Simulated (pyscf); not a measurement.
Structures and frequencies: ωB97X-D3(BJ)/def2-SVP in PySCF.

### Question
What is the homolytic dissociation enthalpy (298 K, ωB97M-D3(BJ)/def2-TZVP) of the Ga–P bond of :HSi–PH–GaH–PH₂ [singlet], to [HSi=PH]• + [H₂P–GaH]•?

### Answer
Ga–P to [HSi=PH]• + [H₂P–GaH]•: 64.5 kcal/mol. The 7 functionals that were run give +58.1 (PBE) to +70.5 kcal/mol (ωB97X-D3(BJ)). [H₂P–GaH]• is drawn with the spin on Ga, at the cut bond. [HSi=PH]• is drawn with a Si=P double bond, which puts the spin on Si and not on P, where the bond was cut. How far the spin spreads was not checked. [HSi=PH]• lies 5.2 kcal/mol over its isomer H₂Si=P•, and others may lie lower still (electronic energy, ωB97M-D3(BJ)). Other isomers of :HSi–PH–GaH–PH₂ [singlet], [H₂P–GaH]• were not searched in full and may lie lower. Elements up to Kr have no core potential and no relativistic terms here.
